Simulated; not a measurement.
Basis-set series for C₂H₈BNSi (`C=C([SiH3])BN`). The species carries charge 0 and has multiplicity 1. All single points use the PBE0-D4/def2-TZVP geometry. It is one conformer, not always the lowest.

| functional | basis | functions | energy (Eh) | HOMO (eV) | LUMO (eV) |
| --- | --- | --- | --- | --- | --- |
| PBE0-D4 | def2-SVP | 114 | -449.61508 | -7.66 | -0.82 |
| PBE0-D4 | def2-TZVPP | 278 | -449.89444 | -7.76 | -1.00 |
| ωB97M-V | def2-SVP | 114 | -449.81771 | -9.84 | 1.36 |
| ωB97M-V | def2-TZVPP | 278 | -450.10766 | -9.96 | 1.09 |

Problem. Give the rows for def2-QZVPP. (Estimate.)

Solution. The program gave:
| functional | basis | functions | energy (Eh) | HOMO (eV) | LUMO (eV) |
| --- | --- | --- | --- | --- | --- |
| PBE0-D4 | def2-QZVPP | 538 | -449.91360 | -7.78 | -1.05 |
| ωB97M-V | def2-QZVPP | 538 | -450.12550 | -9.98 | 1.01 |

Positive LUMOs are unbound and depend on the basis.

Wall-clock times of runs on this molecule (13 atoms): PBE0-D4/def2-SVP single point, 1.2 s; PBE0-D4/def2-TZVP vibrational analysis, 3.3 min. They ran on 4 threads of Arm Neoverse V1. The hosts were shared, so the times are rough. The program was a development build.
